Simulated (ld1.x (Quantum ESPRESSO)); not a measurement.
# Pseudopotential generation for Hf: TM, LDA (PZ), fully relativistic.

```
Element                 : Hf
Generator               : ld1.x (Quantum ESPRESSO) 7.5
Type                    : norm-conserving Troullier–Martins (Kleinman–Bylander form)
Functional              : LDA (PZ)
Relativity              : fully relativistic
Frozen core             : [Xe] 4f14
Valence charge          : 4
Reference configuration : 5d2 6s2 6p0
Partial waves           : 6s (bound): rc 2.95 bohr; 6p (bound, empty): rc 2.90 bohr; 5d (bound): rc 2.80 bohr
Local potential         : all-electron potential smoothed inside 2.55 bohr (lloc = -1)
Core correction         : none
```

Open shells are filled in proportion to 2j + 1 (rel_dist='average').

All-electron outer shells of the reference configuration (LDA (PZ), scalar-relativistic, ld1.x):

```
shell  level (eV)  outermost node (bohr)  outermost maximum (bohr)
   5p      -35.71                   0.60                      1.16
   4f      -17.03                      –                      0.45
   6s       -5.27                   1.37                      2.89
   5d       -2.87                   0.67                      1.71
   6p       -1.47                   1.66                      4.05
```

Question: Does the generator finish with these settings?

Answer: Yes, a potential is produced and its reference levels are reproduced.

Question: Estimate the cutoffs (Ry, on a coarse ladder) from which the occupation-weighted sum of valence levels, in a spherical-Bessel basis at the reference potential, stays within 10 and 1 mRy of its value at 400 Ry.

Answer: 18 Ry and 25 Ry.

Question: Does the potential have ghost states?

Answer: Ghost state, extra bound levels that the all-electron valence spectrum of the same l lacks: s at -2.68 eV. A true bound ghost makes a file unfit for plane-wave use. The logarithmic derivative shows an extra or strongly shifted pseudo pole above the reference energy (s near -0.20 Ry).

Question: Which valence shell sets the plane-wave cutoff?

Answer: 5d: its level needs 25 Ry to come within 1 mRy, against 10 Ry for 6s.

Its largest configuration-test error is +325 meV (5d1 6s0 6p0). 2 of 7 tests not solved or not reliable. Not counted: 5d1 6s2 6p1 (solver errors, printed error -56.4 eV); 5d1 6s2 6p0 (solver errors, printed error -31.1 eV).

Time and hardware: the calculation behind this took 2.9 s of wall time on one thread (processor not recorded).
